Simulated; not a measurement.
Reactions of BFH4Si (`FB[SiH3]`).

Computed with an electronic-structure code on PBE0-D4/def2-TZVP structures; ΔE is electronic, products minus reactants. CBS: MP2 limit from def2 TZ/QZ plus the TZ coupled-cluster correction, frozen cores. This one scheme is used for every species. DFT in def2-TZVPP. For Br outer-core shells are correlated without core-valence functions, which leaves a few kJ/mol of doubt a bond. Scalar relativity is left out up to krypton. Each species was taken in one conformer, which may not be the lowest.

| reaction | PBE0-D4 (kJ/mol) | CCSD(T)/CBS(def2) (kJ/mol) |
| --- | --- | --- |
| `FB[SiH3]` + `C[SiH](F)CS` → `C[SiH](F)B[SiH3]` + `FCS` | 231 | 243 |
| `FB[SiH3]` + `C[SiH](F)CN` → `NC[SiH2]BF` + `C[SiH2]F` | 13 | 12 |
| `FB[SiH3]` + CH₃NH₂ → `CNB[SiH3]` + H–F | -32 | -32 |
| `FB[SiH3]` + `BO` → `BOB[SiH3]` + H–F | 35 | 28 |
| `FB[SiH3]` + CH₃SH → `CSB[SiH3]` + H–F | 10 | 13 |
| `FB[SiH3]` + `B[SiH2]C` → `B[SiH](C)B[SiH3]` + H–F | 131 | 136 |
| `FB[SiH3]` + `C=CC(=C)O` → `C=C(O)B[SiH3]` + `C=CF` | 168 | 177 |
| `FB[SiH3]` + `[Br][Al]1[O][SiH2]1` → `FB([SiH3])Br` + `[O]1[AlH][SiH2]1` | 64 | 67 |

Largest T1 diagnostic: 0.016, for `[O]1[AlH][SiH2]1`.

Wall-clock times of runs on species here (2 to 15 atoms): PBE0-D4/def2-TZVPP single point (22 runs), 0.15 to 4.5 s each; PBE0-D4/def2-TZVP vibrational analysis (16 runs), 1.2 s to 3.5 min each. They ran on 2 to 4 threads of various AMD EPYC, Arm Neoverse and Intel Xeon processors (where recorded). Some hosts were shared, so the times are rough. The program was a development build.
